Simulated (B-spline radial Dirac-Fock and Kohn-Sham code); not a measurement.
# Hs⁴⁺: photoemission with 226 eV photons

System: Hs⁴⁺, 1s2 2s2 2p6 3s2 3p6 3d10 4s2 4p6 4d10 4f14 5s2 5p6 5d10 5f14 6s2 6p6 6d4 (predicted ground configuration).

Model: independent-particle photoionisation in a Dirac-Hartree-Slater potential with a Latter tail, all multipoles, thresholds from Dirac-Fock ΔSCF. Program: a radial atomic solver. The asymmetry parameter β is from the dipole term alone. Kinetic energies are from the vacuum level. Open shells are spread statistically over j, without multiplet splitting.

The last column is dσ/dΩ = σ/(4π) · [1 − (β/2) P₂(cos θ)] at θ = 90° from the beam of unpolarised light.

```
  subshell  electrons  binding (eV)  kinetic (eV)  σ (kb)      β  dσ/dΩ (kb/sr)
O6 (5f5/2)          6         96.46         129.5     938   1.05           94.2
O7 (5f7/2)          8         92.07         133.9       ?      ?              ?
   P1 (6s)          2         160.4         65.55    62.8  -0.72           4.10
P2 (6p1/2)          2         123.5         102.5     145   1.49           15.8
P3 (6p3/2)          4         90.98         135.0     114  -0.44           8.08
P4 (6d3/2)        1.6         50.24         175.8    13.3   1.00           1.32
P5 (6d5/2)        2.4         47.97         178.0    20.0   0.13           1.64
```

**Question.** What are σ and β for O7 (5f7/2)?

**Answer.** σ = 948 kb, the largest of all subshells and 42 % of the total, and β = 1.23, which gives dσ/dΩ = 98.6 kb/sr.

Run: 5.4 s of CPU time on 1 thread of Intel(R) Xeon(R) 6975P-C (shared host), peak memory 0.48 GiB.

Values without a named source are computed, but for edge energies of neutral atoms, which are taken from tables.
